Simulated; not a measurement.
U+, 91 electrons, occupied as [Rn] 5f4 7s1 (not the ground configuration).

Method: scalar-relativistic Kohn-Sham, r2SCAN, spin-unpolarised, spherical densities, finite nucleus; meta-GGA in the generalised Kohn-Sham scheme; Fermi nuclear charge, rms radius 5.8571 fm; computed with a radial shooting solver on a logarithmic mesh with Libxc functionals.

Energy parts (hartree):
total: -27964.4506
kinetic: 32843.4247
electron-nucleus: -70738.1879
Hartree: 10402.4116
exchange-correlation: -472.0989

Orbitals (lengths in bohr, moments of r in powers of bohr; <r^-3> diverges for s and p1/2; r(max) is where P^2 peaks):
| orbital | occ. | eigenvalue (hartree) | <1/r> | <r^-3> | r(max) |
|---|---|---|---|---|---|
| 1s | 2 | -4264.877 | 122.6 | - | 0.008129 |
| 2s | 2 | -798.8771 | 28.91 | - | 0.04830 |
| 2p | 6 | -664.0646 | 24.15 | 47520 | 0.04127 |
| 3s | 2 | -202.3068 | 10.67 | - | 0.1366 |
| 3p | 6 | -164.7399 | 9.328 | 11550 | 0.1394 |
| 3d | 10 | -131.9669 | 8.645 | 1280 | 0.1141 |
| 4s | 2 | -51.92382 | 4.649 | - | 0.3044 |
| 4p | 6 | -39.60620 | 4.097 | 3034 | 0.3251 |
| 4d | 10 | -27.11108 | 3.698 | 306.8 | 0.3283 |
| 4f | 14 | -13.88787 | 3.351 | 68.32 | 0.2862 |
| 5s | 2 | -11.62525 | 2.084 | - | 0.6345 |
| 5p | 6 | -7.83301 | 1.802 | 706.7 | 0.7039 |
| 5d | 10 | -3.78718 | 1.493 | 58.29 | 0.7963 |
| 5f | 4 | -0.23200 | 0.8703 | 4.979 | 1.075 |
| 6s | 2 | -1.92245 | 0.8806 | - | 1.362 |
| 6p | 6 | -1.02856 | 0.6982 | 109.2 | 1.631 |
| 7s | 1 | -0.31156 | 0.3152 | - | 3.513 |

The highest occupied level is 5f at -6.313 eV. The electron density at the nucleus is 6.763e+06 e/bohr^3 (large components only). The density falls to 0.001 e/bohr^3 at r = 4.71 bohr. Summed over all electrons, <r^2> = 77.44 bohr^2, which gives a Langevin (diamagnetic) susceptibility term of -61.3 x 10^-6 cm^3/mol.

Cost: the calculation behind this needed 0.23 s of wall time on one thread (processor not recorded).
